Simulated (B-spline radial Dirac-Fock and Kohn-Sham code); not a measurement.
Two-hole binding energies of Lr

System: neutral lawrencium, configuration [Rn] 5f14 7s1 7p2 (not the ground configuration).

The run's input, task.json:

```json
{"items": [{
  "Z": 103,
  "q": 0,
  "cfg": [[1, 0, 2], [2, 0, 2], [2, 1, 6], [3, 0, 2], [3, 1, 6], [3, 2, 10], [4, 0, 2], [4, 1, 6], [4, 2, 10], [4, 3, 14], [5, 0, 2], [5, 1, 6], [5, 2, 10], [5, 3, 14], [6, 0, 2], [6, 1, 6], [7, 0, 1], [7, 1, 2]],
  "A": 266,
  "rrms": 5.9465,
  "do": ["binding", "quiet", "double"]
}]}
```

Command: `python xray_run.py task.json out`

These are calculated numbers from an atomic code on a B-spline grid; the model is ΔSCF Dirac-Fock with Breit, self-energy and vacuum polarisation, finite nucleus, configuration average. U is the two-hole binding energy less the two single-hole energies, the effective repulsion of the holes after relaxation. Each two-hole energy is an average over J within one jj subconfiguration.

| holes | E(a) (eV) | E(b) (eV) | E(ab) (eV) | U (eV) |
| --- | --- | --- | --- | --- |
| 1s⁻¹ 3p3/2⁻¹ | 152966.2 | 5879.5 | 159015.1 | 169.3 |
| 2s⁻¹ 2p1/2⁻¹ | 30101.3 | 29112.0 | 59599.5 | 386.2 |
| 2s⁻¹ 2p3/2⁻¹ | 30101.3 | 22367.1 | 52790.5 | 322.2 |
| 2s⁻¹ 3p3/2⁻¹ | 30101.3 | 5879.5 | 36119.4 | 138.6 |
| 2p1/2⁻¹ 3d5/2⁻¹ | 29112.0 | 4888.7 | 34152.1 | 151.5 |
| 3p1/2⁻² | 7490.7 | 7490.7 | ? | ? |
| 3p1/2⁻¹ 3p3/2⁻¹ | 7490.7 | 5879.5 | 13471.0 | 100.7 |
| 3p3/2⁻² | 5879.5 | 5879.5 | 11853.4 | 94.4 |
| 4d5/2⁻² | 1126.4 | 1126.4 | 2290.4 | 37.7 |
| 4f5/2⁻² | 689.3 | 689.3 | 1419.5 | 40.9 |
| 4f5/2⁻¹ 4f7/2⁻¹ | 689.3 | 667.9 | 1399.2 | 42.0 |
| 4f7/2⁻² | 667.9 | 667.9 | 1376.4 | 40.6 |
| 5p1/2⁻² | 438.5 | 438.5 | 900.2 | 23.3 |
| 5d5/2⁻² | 171.5 | 171.5 | 361.4 | 18.4 |

Problem. Give the missing two-hole energy and U.

Solution. E(ab) = 15106.6 eV and U = 125.2 eV.
